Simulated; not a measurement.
Rb II, configuration [Ar] 3d10 4p6 5p2 (not the ground configuration).

Method: Dirac Kohn-Sham, LDA (Slater exchange, VWN5 correlation), spin-unpolarised, spherical densities, point nucleus; open shells are shared between the two j in proportion to 2j + 1; computed with a radial shooting solver on a logarithmic mesh with Libxc functionals.

Energy parts (Ry):
| part | energy |
|---|---|
| total | -5949.76484 |
| kinetic | 6117.08941 |
| electron-nucleus | -14316.05650 |
| Hartree | 2441.87569 |
| exchange-correlation | -192.67344 |

Orbitals (lengths in bohr, moments of r in powers of bohr; <r^-3> diverges for s and p1/2; r(max) is where P^2 peaks):
| orbital | occ. | eigenvalue (Ry) | <r^-3> | <r^2> | r(max) | <r> |
|---|---|---|---|---|---|---|
| 1s1/2 | 2 | -1104.634 | - | 0.002192 | 0.02632 | 0.04034 |
| 2s1/2 | 2 | -149.1307 | - | 0.03733 | 0.1499 | 0.1778 |
| 2p1/2 | 2 | -135.5445 | - | 0.02850 | 0.1173 | 0.1524 |
| 2p3/2 | 4 | -131.0850 | 1564 | 0.02992 | 0.1207 | 0.1565 |
| 3s1/2 | 2 | -23.60465 | - | 0.3002 | 0.4515 | 0.5111 |
| 3p1/2 | 2 | -18.73421 | - | 0.3063 | 0.4406 | 0.5117 |
| 3p3/2 | 4 | -18.06135 | 238.3 | 0.3188 | 0.4495 | 0.5222 |
| 3d3/2 | 4 | -9.50173 | 31.91 | 0.3326 | 0.3902 | 0.5214 |
| 3d5/2 | 6 | -9.38708 | 30.75 | 0.3373 | 0.3929 | 0.5251 |
| 4p1/2 | 2 | -2.59390 | - | 2.759 | 1.345 | 1.553 |
| 4p3/2 | 4 | -2.51226 | 29.05 | 2.862 | 1.370 | 1.581 |
| 5p1/2 | 0.666667 | -0.55579 | - | 20.71 | 3.860 | 4.291 |
| 5p3/2 | 1.33333 | -0.54478 | 3.936 | 21.30 | 3.922 | 4.353 |

The highest occupied level is 5p3/2 at -7.412 eV. The density falls to 0.001 e/bohr^3 at r = 5.37 bohr.

Cost: the calculation behind this took 0.11 s of wall time on one thread (processor not recorded).
